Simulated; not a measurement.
Mo34+, 8 electrons, occupied as [He] 2s2 2p3.75 3d0.25 (fractional occupations, a model configuration).

All-electron calculation, Dirac Kohn-Sham, PBE, spin-unpolarised, spherical densities, finite nucleus; open shells are shared between the two j in proportion to 2j + 1; Fermi nuclear charge, rms radius 4.4091 fm. Program: a radial shooting solver on a logarithmic mesh with Libxc functionals.

Energy parts (eV):
total: -78748.115
kinetic: 82316.295
electron-nucleus: -167137.283
Hartree: 7612.304
exchange-correlation: -1539.431

Orbitals (lengths in bohr, moments of r in powers of bohr; <r^-3> diverges for s and p1/2):
\begin{tabular}{lrrrrrr}
orbital & occ. & eigenvalue (eV) & <r^4> & <r> & <r^2> & <r^-3> \\ \hline
1s1/2 & 2 & -22130.62 & 7.111e-06 & 0.03509 & 0.001660 & - \\
2s1/2 & 2 & -4829.201 & 0.001102 & 0.1476 & 0.02560 & - \\
2p1/2 & 1.25 & -4664.526 & 0.0006989 & 0.1248 & 0.01896 & - \\
2p3/2 & 2.5 & -4546.936 & 0.0007753 & 0.1289 & 0.02011 & 2628 \\
3s1/2 & 0 & -2002.559 & 0.02821 & 0.3502 & 0.1395 & - \\
3p1/2 & 0 & -1947.117 & 0.02422 & 0.3315 & 0.1268 & - \\
3p3/2 & 0 & -1915.793 & 0.02586 & 0.3375 & 0.1313 & 710.5 \\
3d3/2 & 0.1 & -1846.365 & 0.01541 & 0.2907 & 0.09713 & 125.1 \\
3d5/2 & 0.15 & -1838.301 & 0.01574 & 0.2927 & 0.09832 & 119.2 \\
4d3/2 & 0 & -1024.513 & 0.2292 & 0.5904 & 0.3994 & 52.67 \\
4d5/2 & 0 & -1021.114 & 0.2326 & 0.5928 & 0.4025 & 49.94 \\
4f5/2 & 0 & -1006.770 & 0.1284 & 0.5150 & 0.2952 & 16.17 \\
4f7/2 & 0 & -1005.342 & 0.1294 & 0.5162 & 0.2964 & 15.97 \\
\end{tabular}

The highest occupied level is 3d5/2 at -1838.3 eV. The configuration is held as typed, so some empty levels lie below it. Summed over all electrons, <r^2> = 0.1530 bohr^2, which gives a Langevin (diamagnetic) susceptibility term of -0.121 x 10^-6 cm^3/mol. The density falls to 0.001 e/bohr^3 at r = 0.73 bohr. The electron density at the nucleus is 8.994e+04 e/bohr^3.

The calculation behind this needed 0.06 s (wall time) on one thread (processor not recorded).
